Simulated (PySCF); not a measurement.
The aim was a calculation of C6H5O, doublet, at a GFN2-xTB geometry with SCAN/6-31G in PySCF.

The PySCF input:
```python
from pyscf import gto, scf, dft

mol = gto.Mole()
mol.atom = '''
    O    -2.267451    0.049008   -0.044075
    C    -0.908781    0.004792   -0.018629
    C    -0.287787   -1.249453   -0.087082
    C     1.070582   -1.276374   -0.060520
    C     1.886388   -0.185690    0.027263
    C     1.258750    1.055318    0.094719
    C    -0.121378    1.146733    0.071889
    H    -2.568753    0.963990    0.009024
    H    -0.899647   -2.134512   -0.157271
    H     2.961665   -0.263738    0.044608
    H     1.856819    1.952416    0.165402
    H    -0.597117    2.117824    0.124994
'''
mol.basis = '6-31g'
mol.charge = 0
mol.spin = 1
mol.verbose = 4
mol.build()

mf = dft.RKS(mol)
mf.xc = 'scan'
mf.kernel()
mf.analyze()
```

The log (banner, timings and long lists left out):

```
PySCF version 2.14.0

[INPUT] verbose = 4
[INPUT] num. atoms = 12
[INPUT] num. electrons = 49
[INPUT] charge = 0
[INPUT] spin (= nelec alpha-beta = 2S) = 1
[INPUT] symmetry False subgroup None
[INPUT] Mole.unit = angstrom
[INPUT] Symbol           X                Y                Z      unit          X                Y                Z       unit  Magmom
[...]
nuclear repulsion = 262.719710725417
number of shells = 45
number of NR pGTOs = 174
number of NR cGTOs = 73
basis = 6-31g
ecp = {}

******** <class 'pyscf.dft.roks.ROKS'> ********
method = ROKS
initial guess = minao
damping factor = 0
level_shift factor = 0
DIIS = <class 'pyscf.scf.diis.CDIIS'>
diis_start_cycle = 1
diis_space = 8
diis_damp = 0
SCF conv_tol = 1e-09
SCF conv_tol_grad = None
SCF max_cycles = 50
direct_scf = True
direct_scf_tol = 1e-13
num. doubly occ = 24  num. singly occ = 1
XC library pyscf.dft.libxc version 7.1.2
    S. Lehtola, C. Steigemann, M. J. T. Oliveira, and M. A. L. Marques,  SoftwareX 7, 1–5 (2018)
XC functionals = scan
    J. Sun, A. Ruzsinszky, and J. P. Perdew,  Phys. Rev. Lett. 115, 036402 (2015)
    J. Sun, A. Ruzsinszky, and J. P. Perdew,  Phys. Rev. Lett. 115, 036402 (2015)
radial grids:
    Treutler-Ahlrichs [JCP 102, 346 (1995); DOI:10.1063/1.469408] (M4) radial grids

becke partition: Becke, JCP 88, 2547 (1988); DOI:10.1063/1.454033
pruning grids: <function nwchem_prune>
grids dens level: 3
symmetrized grids: False
atomic radii adjust function: <function treutler_atomic_radii_adjust>
small_rho_cutoff = 0
Set gradient conv threshold to 3.16228e-05
tot grids = 147832
init E= -307.661303976791
[...]
cycle= 1 E= -306.469771665767  delta_E= 1.19  |g|= 0.65  |ddm|= 2.69
[...]
cycle= 2 E= -306.358282735603  delta_E= 0.111  |g|=    1  |ddm|= 1.27
[...]
cycle= 3 E= -306.55834497476  delta_E= -0.2  |g|= 0.157  |ddm|= 0.783
[...]
cycle= 4 E= -306.564541195652  delta_E= -0.0062  |g|= 0.0379  |ddm|= 0.165
[...]
cycle= 5 E= -306.564804885939  delta_E= -0.000264  |g|= 0.0205  |ddm|= 0.0401
[...]
cycle= 6 E= -306.564920561322  delta_E= -0.000116  |g|= 0.00646  |ddm|= 0.0235
[...]
cycle= 7 E= -306.564933971154  delta_E= -1.34e-05  |g|= 0.00183  |ddm|= 0.00719
[...]
cycle= 8 E= -306.564934974225  delta_E= -1e-06  |g|= 0.000248  |ddm|= 0.00188
[...]
cycle= 9 E= -306.564934986579  delta_E= -1.24e-08  |g|= 0.000176  |ddm|= 0.000375
[...]
cycle= 10 E= -306.564934996581  delta_E= -1e-08  |g|= 4.49e-05  |ddm|= 0.000215
[...]
cycle= 11 E= -306.564934997199  delta_E= -6.18e-10  |g|= 2.5e-05  |ddm|= 6.5e-05
[...]
Extra cycle  E= -306.564934996757  delta_E= 4.42e-10  |g|= 4.6e-05  |ddm|= 5.46e-05
converged SCF energy = -306.564934996757
**** SCF Summaries ****
Total Energy =                        -306.564934996757245
Nuclear Repulsion Energy =             262.719710725417201
One-electron Energy =                 -934.457618069394584
Two-electron Energy =                  365.172972347220082
Two-electron Coulomb Energy =          408.073019507897243
DFT Exchange-Correlation Energy =      -42.900047160677154
HOMO-LUMO gap [eV] =                     3.501904425519854
**** MO energy ****
                Roothaan           | alpha              | beta
[...]
 ** Mulliken pop on meta-lowdin orthogonal AOs  **
 ** Mulliken pop  **
 ** Mulliken atomic charges  **
charge of    0O =     -0.43323
charge of    1C =      0.20207
charge of    2C =     -0.16708
charge of    3C =      0.00494
charge of    4C =     -0.15838
charge of    5C =     -0.09501
charge of    6C =     -0.18665
charge of    7H =      0.33309
charge of    8H =      0.14048
charge of    9H =      0.12845
charge of   10H =      0.12200
charge of   11H =      0.10932
Dipole moment(X, Y, Z, Debye): -0.16884,  2.34258,  0.14909
```

Q: What went wrong, and how is it mended?

A: A restricted method was typed for an open shell. The run ends without an error, but with the result of another method (restricted open-shell): -306.56493 Eh against -306.56620 Eh for the correct input (0.79 kcal/mol). Signs: <S^2> 0.75 in place of 0.76. Mend: use the unrestricted one.
```diff
-mf = dft.RKS(mol)
+mf = dft.UKS(mol)
 mf.xc = 'scan'
```
